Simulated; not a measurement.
## Worked example: the barrier

An elementary step of CH7AlO3, singlet (CH₅AlO₃ ([CH3][O][Al]([OH])[OH]) + H₂ → AlH₃O₂ ([OH][AlH][OH]) + CH₄O ([CH3][OH]) (still joined by a long Al–O bond); bonds formed: Al1–H7, O2–H6; bonds broken: H6–H7; bonds weakened to dative contacts: Al1–O2). “Start” is the structure reached by relaxing down from the saddle towards the reactants; PBE0-D4/def2-TZVP structures. The saddle:

```csv
atom,x (Å),y (Å),z (Å)
Al1,-0.3584,0.8407,0.4582
O2,0.3965,-0.8152,0.4637
C3,0.6439,-1.6586,-0.6502
O4,-1.4164,1.2167,1.7248
O5,-0.5671,1.3038,-1.1643
H6,1.2107,0.0537,0.7877
H7,1.2962,1.0798,1.0259
H8,0.8802,-1.0776,-1.5459
H9,1.4716,-2.3301,-0.4148
H10,-0.2478,-2.2574,-0.8465
H11,-2.3057,1.5448,1.6179
H12,-1.0036,2.0998,-1.4565
```

Computed with an electronic-structure code (basis: def2-TZVPP and def2-QZVPP); correlated methods freeze the cores.

Energies in eV:

| quantity | saddle | start |
| --- | --- | --- |
| Hartree–Fock, triple zeta (X = 3) | -13841.45721 | -13842.83975 |
| Hartree–Fock, quadruple zeta (X = 4) | -13842.03923 | -13843.42679 |
| MP2 correlation, X = 3 | -27.69448 | -27.30387 |
| MP2 correlation, X = 4 | -29.82795 | -29.43777 |
| CCSD(T) correlation, X = 3 | -29.36904 | -28.98506 |

(1) Work out the barrier at the basis limit: extrapolate Hartree–Fock as E(X) = E∞ + A exp(−7.88 √X) and the MP2 correlation as E(X) = E∞ + B X^−2.97 (the exponents that Neese and Valeev fitted for def2-TZVPP and QZVPP), then add CCSD(T) − MP2 in triple zeta.

No T1 diagnostic of these runs exceeds 0.013.

Answers

(1) Each step is linear, so take the differences first (saddle − start): Hartree–Fock 1.38254 (X = 3) and 1.38756 (X = 4); MP2 correlation -0.39061 and -0.39018; CCSD(T) correlation -0.38398.
Two points give E∞ = E(4) + w [E(4) − E(3)], with w = 1/(exp(7.88 (2 − √3)) − 1) = 0.1377 for Hartree–Fock and w = 1/((4/3)^2.97 − 1) = 0.7407 for the correlation.
Hartree–Fock: 1.38756 + 0.1377 × 0.00502 = 1.3883 eV.
MP2 correlation: -0.39018 + 0.7407 × 0.00043 = -0.3899 eV.
CCSD(T) − MP2: -0.38398 − (-0.39061) = 0.0066 eV.
Sum: 1.3883 + (-0.3899) + 0.0066 = 1.0050 eV, or 23.18 kcal/mol. Plain CCSD(T) in triple zeta gives 0.9986 eV, so the larger basis shifts the result by 0.0064 eV.

Labels in which every atom is bracketed show which atoms are joined, not bond orders.

For scale, one of the runs: CCSD(T)/def2-TZVPP, 264 basis functions, launched by `dft run in.yaml --threads 8 --pin off --events-out ev --progress --plain --max-ram 19148MiB`. The run took 100 s on 8 CPU threads of an Arm Neoverse V2 (shared host), with 6.7 GiB of host memory at its peak.
